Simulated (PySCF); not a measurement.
Precursor series Ti CH3-SH. Gas-phase values, no solvent. One relaxed conformer stands for each flexible species; it need not be the lowest. All members: neutral, multiplicity 1. Level: TPSSh-D3(BJ)/def2-TZVP // BP86-D3(BJ)/def2-SVP (PySCF), beside PBE-D3(BJ)/def2-TZVP // BP86-D3(BJ)/def2-SVP (PySCF) at the same geometries. 

```
species          HOMO–LUMO gap, PBE (eV)  HOMO–LUMO gap, TPSSh-D3(BJ) (eV)
---------------  -----------------------  --------------------------------
[Ti(SH)4]                           2.78                              3.73
[Ti(CH3)(SH)3]                      3.00                              4.00
[Ti(CH3)2(SH)2]                     3.11                              4.18
[Ti(CH3)3(SH)]                      3.17                          withheld
[Ti(CH3)4]                          3.48                              4.77
```

**Question.** Fit y = a + b·x, y being the HOMO–LUMO gap at the first level, to the 4 complete rows by least squares, with x = the PBE value in eV. Give a, b and the rms residual, and predict the withheld value.

**Answer.** Means of the 4 rows: x̄ = 3.0925, ȳ = 4.17 eV. Σ(x − x̄)² = 0.25668 and Σ(x − x̄)(y − ȳ) = 0.3859, so b = 1.503 and a = ȳ − b·x̄ = -0.478 eV. The rms residual is 0.025 eV. At x = 3.17 the line gives 4.29 eV. The run for [Ti(CH3)3(SH)] gave 4.34 eV, so the line is off by 0.05 eV, within twice the rms residual.

Codes: PySCF.
